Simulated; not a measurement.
Reactions of AlClH₃OSb (`[OH][AlH][SbH][Cl]`).

Program: an electronic-structure code. Geometries: PBE0-D4/def2-TZVP. ΔE: electronic, gas phase. CBS: MP2 limit from def2 TZ/QZ plus the TZ coupled-cluster correction, frozen cores. This one scheme is used for every species, atoms too. Open shells (•) are unrestricted, without spin–orbit coupling. Spin–orbit coupling would lower the free atoms: a little for Al, Cl, O. def2 core potentials past Kr. Bonds to I, Sb are less sure, by a few kJ/mol each and by 10 to 20 or more in all where they break to atoms, as the def2 sets lack core-valence functions. One conformer a species, not always the lowest.

Problem. Order these by ΔE at CCSD(T)/CBS, lowest first. (Estimate.)
A. `[OH][AlH][SbH][Cl]` + HI → `[OH][AlH][I]` + `[Cl][SbH2]`
B. `[OH][AlH][SbH][Cl]` + CH₃SH → `C[S][AlH][OH]` + `[Cl][SbH2]`
C. `[OH][AlH][SbH][Cl]` + `BC[SiH3]` → `[SiH3][SbH][Cl]` + `B[CH2][AlH][OH]`
D. `[OH][AlH][SbH][Cl]` + SiH₄ → `[SiH3][SbH][Cl]` + `[OH][AlH2]`
E. `[OH][AlH][SbH][Cl]` + `BB(C)F` → `[BH2][AlH][OH]` + `C[B](F)[SbH][Cl]`
F. `[OH][AlH][SbH][Cl]` → Al• + Cl• + 3 H• + O• + Sb•
G. `[OH][AlH][SbH][Cl]` + `[SiH3]N[SiH3]` → `[OH][AlH][NH][SiH3]` + `[SiH3][SbH][Cl]`

Solution. A (-1.00 eV), B (-0.48 eV), G (-0.23 eV), C (+0.03 eV), D (+0.32 eV), E (+0.64 eV), F (+20.62 eV).

Largest T1 diagnostic: 0.018, for Al•.

Wall-clock times of runs on species here (2 to 10 atoms): PBE0-D4/def2-TZVP relaxation (16 runs), 2 s to 3.2 min each; PBE0-D4/def2-TZVP vibrational analysis (16 runs), 3.6 s to 2.8 min each. They ran on 2 to 4 threads of various AMD EPYC, Arm Neoverse and Intel Xeon processors (where recorded). Some hosts were shared, so the times are rough. The program was a development build.
